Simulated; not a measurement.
Fractional charge and spin in the 6d shell of neptunium: the spin-up occupation runs from 0 to 1 and the spin-down occupation from 0 to 1; the fullest corner is Np, [Rn] 5f(up 2, down 2) 7s(up 0.5, down 0.5) 6d(up 1, down 1). Method: scalar-relativistic Kohn-Sham, r2SCAN, spin-polarised, spherical densities, finite nucleus; meta-GGA in the generalised Kohn-Sham scheme; Fermi nuclear charge, rms radius of each element as measured or else 0.836 A^(1/3) + 0.57 fm; computed with a radial shooting solver on a logarithmic mesh with Libxc functionals. Energy (eV) minus the two flat planes that join the four corners (they meet along the diagonal where the two added fractions sum to one electron); zero is where a piecewise linear energy would lie.

| down \ up | 0 | 0.25 | 0.5 | 0.75 | 1 |
|---|---|---|---|---|---|
| 0 | 0.000 | -0.665 | -0.880 | -0.654 | 0.000 |
| 0.25 | -0.665 | -0.824 | -0.550 | 0.145 | -0.535 |
| 0.5 | -0.880 | -0.550 | 0.192 | -0.447 | -0.701 |
| 0.75 | -0.654 | 0.145 | -0.447 | -0.660 | -0.514 |
| 1 | 0.000 | -0.535 | -0.701 | -0.514 | 0.000 |

Corners above the fullest one (they belong to Np+ and the next ion): (up 1, down 0) 4.402 eV, (up 0, down 1) 4.402 eV, (up 0, down 0) 15.938 eV. With half an added electron in each spin the energy lies 0.192 eV from the planes, and with half an added electron in spin up alone -0.880 eV. The planes are only a guide here: the flat-plane condition holds for ground states with one frontier orbital, while this shell is degenerate and averaged over m.

Cost: 15 timed runs behind this took 0.29 to 0.35 s of wall time each (median 0.32 s), on one thread (processor not recorded).
